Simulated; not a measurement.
`FC[SiH](F)S` + `FCOB[SiH3]` → `FC[SiH2]F` + `FCOB[SiH2]S`  (redistribution)

Program: an electronic-structure code. Geometries: PBE0-D4/def2-TZVP. ΔE: electronic, gas phase. CBS: MP2 limit from def2 TZ/QZ plus the TZ coupled-cluster correction, frozen cores. Functionals use def2-TZVPP. B3LYP here is the variant with VWN-RPA as its local correlation; programs differ in this. Each species was taken in one conformer, which may not be the lowest.

| level | ΔE (kJ/mol) | difference from CCSD(T)/CBS |
| --- | --- | --- |
| PBE0-D4 | 13.4 | 1.8 |
| B3LYP-D4 | 12.3 | 0.7 |
| ωB97M-V | 15.3 | 3.7 |
| PBE0 | 10.9 | -0.7 |
| HF/def2-TZVPP | 1.8 | -9.8 |
| CCSD/def2-TZVPP | 10.4 | -1.2 |
| CCSD(T)/def2-TZVPP | 12.0 | 0.4 |
| HF/def2-QZVPP | 1.1 | -10.5 |
| SCS-MP2/def2-QZVPP | 7.8 | -3.8 |
| MP2/CBS(def2) | 10.4 | -1.2 |
| CCSD(T)/CBS | 11.6 | 0 |

Largest T1 diagnostic among the species: 0.014.

The D4 term adds +5.0 kJ/mol with B3LYP and +2.5 kJ/mol with PBE0; it sums over pairs of atoms, weighted by their polarisabilities, and B3LYP, whose exchange is more repulsive, gets the larger term. In def2-TZVPP, CCSD(T) changes the Hartree–Fock value by +10.3 kJ/mol (the triples alone add +1.6 kJ/mol) and MP2 changes it by +9.0 kJ/mol.

CCSD(T)/CBS has its own doubt, a few kJ/mol and more with outer-core shells, so smaller differences from it don't rank the levels.

Wall-clock times of runs on species here (8 to 12 atoms): PBE0-D4/def2-TZVPP single point (4 runs), 1.9 to 3.2 s each on 2 to 4 threads, plus one NVIDIA H100 GPU for one of the runs; PBE0-D4/def2-TZVP vibrational analysis (3 runs), 1.7 to 2.7 min each on 2 to 4 threads. They ran on various AMD EPYC and Arm Neoverse processors (where recorded). Some hosts and some GPUs were shared, so the times are rough. The program was a development build.
